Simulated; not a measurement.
Results of a calculation; reference values are marked as such.
Rn II, configuration [Hg] 6p5 (the NIST ground configuration). Level of theory: scalar-relativistic Kohn-Sham, LDA (Slater exchange, Perdew-Wang correlation), spin-polarised, spherical densities, finite nucleus; open shells are filled with parallel spins first (spin-orbit coupling, left out, can overturn this in heavy ions); Fermi nuclear charge, rms radius 5.6915 fm (a radial shooting solver on a logarithmic mesh with Libxc functionals).

Unscreened Slater integrals over Kohn-Sham orbitals (eV). They are taken over the spin-up orbitals.

| integral | value |
|---|---|
| F0(6p,6p) | 10.484 |
| F2(6p,6p) | 5.6883 |
| F0(6p,6s) | 11.605 |
| G1(6p,6s) | 7.1293 |
| F0(6p,5d) | 12.931 |
| F2(6p,5d) | 4.0870 |
| G1(6p,5d) | 1.3743 |
| G3(6p,5d) | 1.2310 |
| F0(6s,6s) | 13.354 |
| F0(6s,5d) | 15.809 |
| G2(6s,5d) | 2.9982 |
| F0(5d,5d) | 22.769 |
| F2(5d,5d) | 12.005 |
| F4(5d,5d) | 8.0961 |

Derived for the open shells (J is the average intra-shell exchange parameter used in DFT+U). 6p: J = F2/5 = 1.138 eV.

Run time: the calculation behind this needed 0.41 s (wall time) on one thread (processor not recorded).
